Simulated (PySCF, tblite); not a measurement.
Isomers of C6H8AlF3. Calculated harmonic vibrations of the isolated species, GFN2-xTB (tblite), most abundant isotopes, no scaling. The method is semi-empirical: single wavenumbers can be off by several per cent or more. Modes of hydrogen on aluminium can be 10 to 20 % off. One conformer each.

Electronic energies: PBE0-D3(BJ)/def2-SVP at its own geometries (PySCF, gas phase).

| SMILES | electronic energy, lowest = 0 (kJ/mol) |
| --- | --- |
| FC(F)=[C](F)[Al]1[CH2]CC[CH2]1 | 0.0 |
| FC(F)=C(F)[C@H]1CC[CH2][AlH]1 | 10.6 |
| FC(F)=C(F)[C@@H]1C[CH2][AlH][CH2]1 | 23.9 |

Task: How do GFN2-xTB zero-point energies change the relative energies?

Result: 
```
                            SMILES  ZPE (kJ/mol)  of it from modes above 1550 cm⁻¹  electronic (kJ/mol)  with ZPE, lowest = 0 (kJ/mol)  lowest mode (cm⁻¹)  rings
    FC(F)=[C](F)[Al]1[CH2]CC[CH2]1         327.8                             150.5                  0.0                            0.0                  38      1
     FC(F)=C(F)[C@H]1CC[CH2][AlH]1         322.3                             144.9                 10.6                            5.1                  63      1
FC(F)=C(F)[C@@H]1C[CH2][AlH][CH2]1         319.7                             144.4                 23.9                           15.8                  35      1
```

The zero-point energies span 8.1 kJ/mol, from `FC(F)=C(F)[C@@H]1C[CH2][AlH][CH2]1` to `FC(F)=[C](F)[Al]1[CH2]CC[CH2]1`. The order is unchanged.

Task: And how do the electronic energies of GFN2-xTB itself compare?

Result: `FC(F)=[C](F)[Al]1[CH2]CC[CH2]1` 58.8; `FC(F)=C(F)[C@H]1CC[CH2][AlH]1` 0.0; `FC(F)=C(F)[C@@H]1C[CH2][AlH][CH2]1` 32.7 kJ/mol, lowest = 0. Against the energies above, taken from the same isomer `FC(F)=[C](F)[Al]1[CH2]CC[CH2]1`, the largest difference is 69.4 kJ/mol. The two levels were optimised apart and needn't hold the same conformer.

Task: What do entropy and thermal enthalpy add at 298.15 K and 1 bar (rigid rotor, harmonic oscillator, one conformer each)?

Result: 
```
                            SMILES  point group  symmetry number  S (J/(mol K))  H − H(0) (kJ/mol)  ZPE + H − H(0) − TS (kJ/mol)
    FC(F)=[C](F)[Al]1[CH2]CC[CH2]1           C1                1          456.3              33.19                         224.9
     FC(F)=C(F)[C@H]1CC[CH2][AlH]1           C1                1          426.1              31.32                         226.6
FC(F)=C(F)[C@@H]1C[CH2][AlH][CH2]1           C1                1          439.9              32.08                         220.7
```

Wall-clock times with 18 atoms in the input: PBE0-D3(BJ)/def2-SVP geometry optimisation in PySCF (3 runs), 3 to 15 min each. They ran on one thread of Arm Neoverse N1 or Arm Neoverse V2. The hosts were shared with other jobs, which can slow a run.
